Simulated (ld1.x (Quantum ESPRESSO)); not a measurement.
**Before and after: TM potential for Pa**

ld1.x (Quantum ESPRESSO) 7.5 input, shortened:

```
&input
   title='Pa', zed=91., rel=1, dft='PBE', iswitch=3,
   config='[Rn] 5f2 6d2 7s1 7p0'
 /
 &inputp
   pseudotype=2, tm=.true., lloc=3,
   nlcc=.true., new_core_ps=.true.
 /
4
7S  1  0   1.00   0.00  3.10  3.10  0.0
7P  2  1   0.00   0.00  4.20  4.20  0.0
6D  3  2   2.00   0.00  3.95  3.95  0.0
5F  4  3   2.00   0.00  1.35  1.35  0.0
 &test
   configts(1)='5f2 6d2 7s1 7p0'
 /
```

Change: wave 7s (bound): rc 3.10 bohr becomes 7s (bound): rc 3.22 bohr.

Cutoffs: the cutoffs (Ry, on a coarse ladder) from which the occupation-weighted sum of valence levels, in a spherical-Bessel basis at the reference potential, stays within 10 and 1 mRy of its value at 400 Ry; they do not see the model core or the augmentation charge, which bear on the density cutoff. Errors are all-electron minus pseudo energies relative to the spin-unpolarised reference configuration.

Q: How do hardness, ghosts and transferability respond?

A: The potential gets neither clearly harder nor softer (100 Ry and 120 Ry → 100 Ry and 120 Ry); both files keep a bound ghost (d, p, s); the errors of the 7 common tests hardly move.

```tsv
quantity	base	changed
cutoff, loose	100 Ry	100 Ry
cutoff, tight	120 Ry	120 Ry
bound ghosts	s, p, d	s, p, d
error for 5f2 6d1 7s2 7p0, meV [ΔE -1.86 eV]	-13	-14
error for 5f2 6d1 7s1 7p0, meV [ΔE 4.73 eV]	-19	-19
error for 5f2 6d1 7s0 7p0, meV [ΔE 16.55 eV]	-94	-93
error for 5f2 6d2 7s0 7p0, meV [ΔE 6.13 eV]	-15	-16
error for 5f1 6d0 7s0 7p0, meV [ΔE 65.48 eV]	-2272	-2260
error for 5f3 6d0 7s2 7p0, meV [ΔE -1.06 eV]	-158	-155
error for 5f2 6d0 7s0 7p0, meV [ΔE 34.44 eV]	-416	-414
s: phases at 4.57 bohr within 0.05 rad from the reference energy up to (Ry; the scan ends near 5)	0.6	0.6
p: phases at 4.57 bohr within 0.05 rad from the reference energy up to (Ry; the scan ends near 5)	n/a	n/a
d: phases at 4.57 bohr within 0.05 rad from the reference energy up to (Ry; the scan ends near 5)	3.5	3.5
f: phases at 4.57 bohr within 0.05 rad from the reference energy up to (Ry; the scan ends near 5)	to the end of the scan	to the end of the scan
```

Base: These tests converged, but a pseudo level misses the all-electron one widely, so the file describes the atom poorly there or has found another state: 5f1 6d0 7s0 7p0: 5f by 3.1 eV (a node warning on the way). Changed file: These tests converged, but a pseudo level misses the all-electron one widely, so the file describes the atom poorly there or has found another state: 5f1 6d0 7s0 7p0: 5f by 3.1 eV (a node warning on the way). A true bound ghost makes a file unfit for plane-wave use even where its test errors are small: the radial tests pick states by their node count and pass the ghost by.

Run times: of two timed runs behind this, the shorter needed 1.9 s of wall time and the longer 2.8 s, on one thread (processor not recorded).
